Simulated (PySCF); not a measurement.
MO cations for M along the halogens

r²SCAN with double-zeta basis sets in PySCF, for the lowest determinant that a PBE0 search found; no spin–orbit coupling. De refers to high-spin ground-configuration atoms (the charge goes to the atom of lower measured ionisation energy or higher electron affinity, which is not always the lowest computed limit). A positive dipole points towards O; it is taken about the centre of mass and depends on that origin.

| M | basis | charged atom | state (unpaired electrons) | Re (Å) | ωe (cm⁻¹) | De (eV) | μ (D) |
| --- | --- | --- | --- | --- | --- | --- | --- |
| F | def2-SVP | O+ | triplet (π ↑↑) | 1.226 | 1395 | 3.63 | 0.78 |
| I | def2-SVP | I+ | triplet (π ↑↑) | 1.848 | 780 | 3.37 | -1.66 |
| At | def2-SVP | At+ | triplet (π ↑↑) | 1.957 | 718 | n/a | -1.85 |

The shortest bond is that of OF⁺ (1.226 Å), the longest that of AtO⁺ (1.957 Å).

Down a group the atoms grow and get heavier, so bonds lengthen and wavenumbers fall; this series shows no clear exception.

Spin–orbit coupling is left out, which matters for elements this heavy, above all for dissociation energies. For an ion De counts to the pair picked by the measured ionisation energies or electron affinities, which need not be the lowest pair at this level. States were picked by a PBE0 search and need not be the measured ground states.
